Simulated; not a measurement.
Reaction (cleavage of the Si–B bond): `C[Si](N)(F)BO` + HCl → `C[Si](N)(F)Cl` + `BO`

Gas-phase electronic energies from the program, PBE0-D4/def2-TZVP geometries. CBS: MP2 limit from def2 TZ/QZ plus the TZ coupled-cluster correction, frozen cores. This one scheme is used for every species. One conformer a species, not always the lowest.

```csv
species,CCSD(T)/CBS(def2) energy (Eh)
`C[Si](N)(F)BO`,-585.96632
HCl,-460.38127
`C[Si](N)(F)Cl`,-944.59780
`BO`,-101.80414
```

Q: Work out ΔE.

A: ΔE = (-944.59780) + (-101.80414) − (-585.96632) − (-460.38127) = -0.05435 Eh = -142.7 kJ/mol.

Largest T1 diagnostic among the species: 0.014.

In def2-TZVPP, CCSD(T) changes the Hartree–Fock value by +19.1 kJ/mol (the triples alone add +1.3 kJ/mol) and MP2 changes it by +8.2 kJ/mol. From PBE to PBE0 (25 % exact exchange), in def2-TZVPP and without D4, ΔE moves by −7.3 kJ/mol.

Wall-clock times of runs on species here: PBE0-D4/def2-TZVP vibrational analysis (3 runs), 1.5 s to 3.4 min each. They ran on 2 to 4 threads (processor not recorded). Development build of the program.
